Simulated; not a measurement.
Species: Fr41+. Configuration: [Kr] 4d10 (the NIST ground configuration).

Calculated with a radial shooting solver on a logarithmic mesh with Libxc functionals: scalar-relativistic Kohn-Sham, BLYP, spin-polarised, spherical densities, finite nucleus; Fermi nuclear charge, rms radius 5.6951 fm.

Energy parts (eV):
| part | energy |
|---|---|
| total | -632203.17 |
| kinetic | 731325.52 |
| electron-nucleus | -1503231.84 |
| Hartree | 149404.06 |
| exchange-correlation | -9700.90 |

Orbitals (lengths in bohr, moments of r in powers of bohr; r(max) is where P^2 peaks):
| orbital | occ. | eigenvalue (eV) | r(max) |
|---|---|---|---|
| 1s | 2 | -103082.7 | 0.008955 |
| 2s | 2 | -20307.66 | 0.05254 |
| 2p | 6 | -17447.71 | 0.04427 |
| 3s | 2 | -6328.984 | 0.1480 |
| 3p | 6 | -5519.849 | 0.1493 |
| 3d | 10 | -4764.398 | 0.1218 |
| 4s | 2 | -2690.089 | 0.3204 |
| 4p | 6 | -2402.116 | 0.3357 |
| 4d | 10 | -2106.443 | 0.3321 |

The highest occupied level is 4d at -2106.4 eV. For comparison, the ionisation energy in NIST's Atomic Spectra Database is 2119 eV (theoretical). In exact Kohn-Sham theory the highest level is minus the ionisation energy, but local and semilocal functionals leave it too shallow, through self-interaction and a potential that decays too fast; potentials with the right tail come closer. The density falls to 0.001 e/bohr^3 at r = 0.98 bohr. Summed over all electrons, <r^2> = 2.954 bohr^2, which gives a Langevin (diamagnetic) susceptibility term of -2.34 x 10^-6 cm^3/mol.

Beside tabulated values, note that scalar-relativistic runs lack spin-orbit coupling.

The run behind this took 0.21 s of wall time on one thread (processor not recorded).
